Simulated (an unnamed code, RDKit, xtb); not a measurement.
Species: sum formula H$_{5}$SiNO$_{3}$ (charge 0, singlet). SMILES: [Si](N)(O)(O)O

Atoms: N1, Si2, O3, O4, O5, H6, H7, H8, H9, H10. Bonds: N1-Si2, N1-H6, N1-H7, Si2-O3, Si2-O4, Si2-O5, O3-H8, O4-H9, O5-H10.

Optimised bond lengths (Å) and angles (degrees) at several levels: MMFF94 with RDKit; GFN1-xTB with xtb; GFN2-xTB with xtb; HF/def2-TZVP with the unnamed code; B3LYP-D3(BJ)/def2-TZVP with the unnamed code.

| coordinate | MMFF94 | GFN1-xTB | GFN2-xTB | HF/def2-TZVP | B3LYP-D3(BJ)/def2-TZVP |
|---|---|---|---|---|---|
| N1-Si2 | 1.663 | 1.730 | 1.727 | 1.697 | 1.706 |
| N1-H6 | 1.017 | 1.004 | 1.007 | 0.995 | 1.009 |
| Si2-O3 | 1.625 | 1.612 | 1.618 | 1.613 | 1.633 |
| Si2-O4 | 1.625 | 1.616 | 1.633 | 1.623 | 1.644 |
| O3-H8 | 0.969 | 0.943 | 0.953 | 0.940 | 0.960 |
| Si2-N1-H6 | 106.6 | 124.6 | 116.2 | 119.9 | 119.3 |
| H6-N1-H7 | 103.9 | 109.8 | 108.6 | 110.8 | 110.7 |
